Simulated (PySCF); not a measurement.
# Unknown compound

An unknown has the formula C8H12N2. Its calculated NMR data are:

1H NMR (300 MHz, computed): δ 6.78 (m, 1H), 6.35 (m, 1H), 5.67 (m, 1H), 5.61 (m, 1H), 5.59 (m, 1H), 5.53 (m, 1H), 2.20 (s, 3H), 1.78 (s, 3H).

13C{1H} NMR (computed): δ 147.4 (CH), 135.5 (C), 135.0 (CH), 131.4 (C), 125.2 (CH2), 120.6 (CH2), 21.6 (CH3), 12.5 (CH3).

All values are calculated (PySCF): shielding tensors at PBE0/pcSseg-1 (GIAO), GFN2-xTB structure. One computed conformer, non-relativistic, averaged over atoms made equivalent by symmetry, fast rotation or ring inversion, isolated molecule.

δ = σ(ref) − σ, references computed at the same level: 1H (σref 31.72) and 13C (σref 186.93) against TMS.

Which of these isomers gave the spectra?
A. Cc1ccnnc1C(C)C
B. C=CC(C=C)=N/N=C/CC
C. Cc1ccnn1C1CCC1
D. Cc1cnn(C)c1C1CC1
E. CCc1cc(C)nnc1C
F. C=C/C(C)=N\N=C(/C)C=C

Answers

F. 

1. Rings plus π bonds: 4 (no ring in the answer).
2. 8 carbon signals for 8 carbons: no two carbons are equivalent.
3. Carbon types of the structure: 2 × C, 2 × CH, 2 × CH2, 2 × CH3, which accounts for all hydrogens.
4. δC 147.4, 135.0: alkene CH; an sp2 carbon of a C=C bond.
5. δC 135.5, 131.4: C=N carbon.
6. δC 125.2, 120.6: terminal =CH2 carbon; an sp2 carbon of a C=C bond.
7. δH 6.78, 6.35: hydrogen on an alkene CH; olefinic region.
8. δH 5.67, 5.61, 5.59, 5.53: hydrogen on a terminal =CH2 carbon; attached to an sp2 carbon and in the plane of the double bond.

The others: Cc1cnn(C)c1C1CC1 would give 7 carbon signals, not 8; Cc1ccnnc1C(C)C would give 7 carbon signals, not 8; CCc1cc(C)nnc1C would give 5 signals for carbon-bound and other non-exchanging H, not 8; C=CC(C=C)=N/N=C/CC would give 9 signals for carbon-bound and other non-exchanging H, not 8; Cc1ccnn1C1CCC1 would give 7 carbon signals, not 8.

Shifts are as computed. Against solution values, carbons near 30 ppm lie about +3 ppm off and those near 130 ppm about +5 ppm. Of 1211 compounds with measured shifts, 218 miss one by over three times the rms of a fit or turn the order of signals round; such compounds aren't used in these exercises. No couplings were computed; multiplicities are counted from neighbouring protons, with m where these are inequivalent, close in shift, in a saturated or five-membered ring or joined by F or P, and br s for small geminal =CH2 splittings.

Run times: 6 timed runs behind this (PBE0/pcSseg-1 NMR shielding; inputs of 22 atoms) needed 31 s to 3.1 min of wall time each (median 2.1 min), on one thread of AMD EPYC 9R45 or Intel Xeon Platinum 8488C (where recorded). Some hosts were shared with other jobs.
